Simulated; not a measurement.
Reactions of CH2ClFZn, SMILES `[F][Zn][CH2]Cl`.

Calculated with an electronic-structure code (gas phase, PBE0-D4/def2-TZVP geometries, no zero-point term in ΔE). CBS: MP2 limit from def2 TZ/QZ plus the TZ coupled-cluster correction, frozen cores. This one scheme is used for every species. Scalar relativity is left out up to krypton. Each species was taken in one conformer, which may not be the lowest. Close contacts that the SMILES don't draw, and that count in the energies: Al···Cl 2.46 Å in `Cl[CH2][AlH][Cl]`.

(1) Order these by ΔE at CCSD(T)/CBS, lowest first. (Best estimate.)
A. `[F][Zn][CH2]Cl` + CH₄ → `[CH3][Zn][CH2]Cl` + H–F
B. `[F][Zn][CH2]Cl` + H₂ → `[F][ZnH]` + `CCl`
C. `[F][Zn][CH2]Cl` + `CC(C)[O][AlH][Cl]` → `CC(C)[O][Zn][F]` + `Cl[CH2][AlH][Cl]`
D. `[F][Zn][CH2]Cl` + HCl → `[F][Zn][Cl]` + `CCl`
E. `[F][Zn][CH2]Cl` + `C=C[SiH3]` → `[SiH3]/C=C\CCl` + `[F][ZnH]`
F. `[F][Zn][CH2]Cl` + `[SiH3]Cl` → `ClC[SiH2]Cl` + `[F][ZnH]`
G. `[F][Zn][CH2]Cl` + NH₃ → `N[CH2][Zn][F]` + HCl

Largest T1 diagnostic: 0.018, for `[F][ZnH]`.

Results:

(1) D (-142.2 kJ/mol), B (-42.7 kJ/mol), F (-22.1 kJ/mol), E (+6.7 kJ/mol), G (+25.4 kJ/mol), C (+89.7 kJ/mol), A (+98.4 kJ/mol).

Wall-clock times of runs on species here: PBE0-D4/def2-TZVP vibrational analysis (15 runs), 0.15 s to 4 min each. They ran on 2 to 4 threads of various AMD EPYC, Arm Neoverse and Intel Xeon processors (where recorded), plus one NVIDIA H100 GPU for one of the runs. Some shared hosts and GPUs; development build.
